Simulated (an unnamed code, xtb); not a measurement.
One start relaxed at several levels (xtb for GFN2-xTB, else the unnamed code in def2-TZVP; the unnamed code runs restricted): C2H6Cl2Si (intended: SMILES [SiH3][C@@H](Cl)CCl), torsions set: Cl3-C2-C4-Cl5 = 60 deg, H6-Si1-C2-Cl3 = -60 deg.

```xyz
11

Si     0.1224     0.5091    -1.3590
C     -0.3893    -0.6290     0.0391
Cl     0.5016    -2.1658    -0.1273
C     -0.1005     0.0213     1.3927
Cl     1.6403     0.3672     1.5718
H      1.5697     0.7572    -1.2839
H     -0.2010    -0.1206    -2.6478
H     -0.5990     1.7848    -1.2407
H     -1.4775    -0.8290    -0.0567
H     -0.3964    -0.6645     2.2154
H     -0.6705     0.9694     1.4966
```
Charge 0, spin multiplicity 1.

Bonds are judged by distance (1.2 times the sum of covalent radii, 1.32 for bridging hydrogen, 1.5 where pieces are held stiffly; atoms across a flat four-ring of two O, N, S or halogen bridges, and doubly bridged s-block atoms, are not joined).

```json
[
 {"level": "GFN2-xTB", "first stationary point": "minimum", "lowering from it (kcal/mol)": "0.0", "final structure": "same bonds", "point group": "C1", "C–C bonds (Å)": "1.508", "C–Cl bonds (Å)": "1.778 to 1.794", "C–Si bonds (Å)": "1.924", "lowest mode (cm⁻¹)": "61", "rough cost (core-s, shared machine)": "-"},
 {"level": "PBE", "first stationary point": "minimum", "lowering from it (kcal/mol)": "0.0", "final structure": "same bonds", "point group": "C1", "C–C bonds (Å)": "1.515", "C–Cl bonds (Å)": "1.800 to 1.814", "C–Si bonds (Å)": "1.913", "lowest mode (cm⁻¹)": "76", "rough cost (core-s, shared machine)": "200"},
 {"level": "B3LYP (VWN5)", "first stationary point": "minimum", "lowering from it (kcal/mol)": "0.0", "final structure": "same bonds", "point group": "C1", "C–C bonds (Å)": "1.514", "C–Cl bonds (Å)": "1.805 to 1.820", "C–Si bonds (Å)": "1.909", "lowest mode (cm⁻¹)": "80", "rough cost (core-s, shared machine)": "400"}
]
```

GFN2-xTB: Another start of this set ends 0.86 kcal/mol lower at this level (same bonds; that end against this one: another conformation, Cl–C–C–Cl torsions 176° against 78°; C1).
PBE: Another start of this set ends 0.91 kcal/mol lower at this level (same bonds; that end against this one: another conformation, Cl–C–C–Cl torsions 177° against 73°; C1).
B3LYP (VWN5): Another start of this set ends 1.06 kcal/mol lower at this level (same bonds; that end against this one: another conformation, Cl–C–C–Cl torsions 175° against 73°; C1).
